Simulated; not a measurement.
Ca IV, configuration [Ne] 3p5 4s2 (not the ground configuration). Calculated with a radial shooting solver on a logarithmic mesh with Libxc functionals: non-relativistic Kohn-Sham, LDA (Slater exchange, Perdew-Wang correlation), spin-polarised, spherical densities, point nucleus; open shells are filled with parallel spins first.

Local quantities along the radius. ELF = 1/(1 + alpha^2) is the electron localisation function; alpha = (tau - tau_W)/tau_unif compares the Pauli kinetic energy density with that of the uniform gas (summed over spins); s = |grad rho|/(2 (3 pi^2)^(1/3) rho^(4/3)) is the reduced gradient; 4 pi r^2 rho is in e/bohr; -r V(r) is the screened charge that the Kohn-Sham potential of spin up presents (atomic units).

r (bohr),ELF,alpha,s,4 pi r^2 rho,-r V(r)
0.006176,1.000,0.01533,0.4031,1.967,19.62
0.007978,1.000,0.01690,0.4125,3.055,19.51
0.01031,1.000,0.01917,0.4251,4.646,19.36
0.01331,0.999,0.02256,0.4417,6.877,19.18
0.0172,0.999,0.02786,0.4638,9.833,18.94
0.02221,0.999,0.03662,0.4936,13.45,18.64
0.02892,0.997,0.05278,0.5353,17.51,18.25
0.03736,0.993,0.08337,0.5901,21.01,17.78
0.04826,0.978,0.1488,0.6619,23.09,17.21
0.06234,0.916,0.3029,0.7467,22.90,16.54
0.08053,0.688,0.6727,0.8098,20.60,15.75
0.104,0.356,1.344,0.7464,17.90,14.84
0.1344,0.270,1.644,0.4949,17.33,13.83
0.175,0.471,1.060,0.3109,20.12,12.68
0.226,0.738,0.5954,0.3489,23.59,11.50
0.292,0.842,0.4339,0.5041,23.29,10.30
0.3771,0.803,0.4960,0.7449,17.48,9.160
0.4872,0.424,1.166,1.013,9.898,8.104
0.6293,0.121,2.699,0.7675,5.787,7.153
0.8195,0.365,1.318,0.3783,5.588,6.323
1.059,0.638,0.7538,0.6081,5.360,5.596
1.367,0.388,1.255,0.9941,3.453,4.935
1.766,0.108,2.867,1.030,1.822,4.392
2.282,0.316,1.470,0.7554,1.319,4.042
2.947,0.922,0.2910,1.283,0.8735,3.809
3.838,0.996,0.06477,2.873,0.2868,3.578
4.957,1.000,0.02143,7.603,0.03938,3.345
6.404,1.000,0.009635,27.09,0.001832,3.151

On this mesh the ELF has minima near r = 0.13, 0.63, 1.8 bohr, which separate the shells, and maxima near 0.33 (0.84), 1.1 (0.64).

The calculation behind this took 0.13 s of wall time on one thread (processor not recorded).
